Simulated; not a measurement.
Numerical settings for neutral lawrencium, [Rn] 5f14 7s2 7p1. Calculated with a radial shooting solver on a logarithmic mesh with Libxc functionals: Dirac Kohn-Sham, PBE, spin-unpolarised, spherical densities, finite nucleus; open shells fill j = l - 1/2 first; Fermi nuclear charge, rms radius 5.95 fm (estimated from 0.836 A^(1/3) + 0.57 fm). The defaults (mesh step 0.008 in ln r, mesh end at 40 bohr or more with all orbitals vanishing there, Anderson mixing 0.5 over 9 steps, residual threshold near 1e-9 with the energy settled to 1e-9 hartree or 1e-11 of itself, here a cap of 52 iterations) give E = -37726.492 hartree and 7p1/2 at -2.391 eV in 16 iterations. Run on one thread of a shared host, so times are rough (Arm Neoverse V2): 0.21 s of CPU time, 0.21 s wall, 16 iterations on 2440 mesh points. Changes against that run (0 stands for a change within the tolerance of the run):

setting                    iterations  converged  E (mhartree)  e(7p1/2) (meV)  CPU (s)
mesh step in ln r 0.05             16        yes        +0.701        +0.00472     0.05
mesh step in ln r 0.08              2         no      diverged               -     0.02
mesh step in ln r 0.012            16        yes             0               0     0.15
mesh end (bohr) 20                 16        yes             0          +0.149     0.21
mesh end (bohr) 8                  16        yes         +17.8            +745     0.19
residual threshold 1e-13           23        yes             0               0     0.25
residual threshold 0.01             9        yes             0           -2.02     0.15
mixing 2.5                         18        yes             0               0     0.24
linear mixing, mixing 0.5          31        yes             0               0     0.34
linear mixing, mixing 1            52         no     +2.56e+06       +2.41e+03        3
mixing history 2                   27        yes             0               0      0.3
iteration cap 2                     2         no      +2.2e+03       -2.75e+03     0.05

Settings that end as converged yet miss the energy by more than 1 mhartree: mesh end (bohr) 8 (+0.0178 hartree). A mesh that ends early acts as a hard wall.
